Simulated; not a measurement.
Species: I₂, charge 0, multiplicity 3 (the excited ³Πu state, treated without spin–orbit coupling or orbital degeneracy; the ground state is a closed-shell singlet). 
Structure (B3LYP-D3(BJ)/def2-TZVP minimum search):
```xyz
2

I      0.0000     0.0000    -1.5349
I      0.0000     0.0000     1.5349
```
Charge 0, spin multiplicity 3.

Q: Give the harmonic wavenumbers at B3LYP-D3(BJ)/def2-TZVP (finite differences of forces, unscaled).

A: 132 cm⁻¹. Zero-point energy 0.2 kcal/mol.

Q: From these and the geometry, give the ideal-gas thermochemistry at 298.15 K and 1 atm (rigid rotor, harmonic oscillator).

A: Point group D∞h, rotational symmetry number 2. Rotational constants 0.8452, 0.8452 GHz. S(trans) 42.49, S(rot) 18.30, S(vib) 2.92, S(elec, spin only) 2.18, S 65.9 cal/(mol K). H(298) - H(0) 2.50 kcal/mol; G - E(el) -17.0 kcal/mol.
